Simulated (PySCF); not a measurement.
B(H)3(AsH3) (AsBH6), SMILES B.[AsH3] (of its parts, which are bonded in the computed structure), neutral, multiplicity 1.

The structure is a stationary point at PBE0-D3(BJ)/def2-TZVP.

All values below come from PBE0-D3(BJ)/def2-TZVP (PySCF 2.14.0).

Frequencies are harmonic and unscaled.

Modes within 1.5 cm⁻¹ of each other (mostly degenerate sets) share a row, with their intensities summed.

| mode | ν (cm⁻¹) | IR (km/mol) | Raman (Å⁴/amu) | depolarisation | moving atoms (share of kinetic energy) |
|---|---|---|---|---|---|
| 1 | 187 | 0.0 | 0.0 | – | H 100 % |
| 2–3 | 335 | 1.2 | 5.7 | 0.75 | H 97 % |
| 4 | 453 | 0.1 | 9.3 | 0.15 | B 72 %, H 14 %, As 14 % |
| 5–6 | 784 | 12.4 | 0.2 | 0.75 | H 80 %, B 16 % |
| 7 | 907 | 168.2 | 13.9 | 0.57 | H 96 % |
| 8–9 | 1018 | 10.2 | 45.2 | 0.75 | H 99 % |
| 10 | 1069 | 90.4 | 2.1 | 0.02 | H 85 %, B 15 % |
| 11–12 | 1141 | 8.0 | 10.6 | 0.75 | H 95 % |
| 13 | 2286 | 78.2 | 314.2 | 0.00 | H 99 % |
| 14–15 | 2299 | 73.6 | 308.2 | 0.75 | H 99 % |
| 16 | 2465 | 34.3 | 223.3 | 0.00 | H 99 % |
| 17–18 | 2559 | 200.1 | 170.3 | 0.75 | H 89 %, B 11 % |
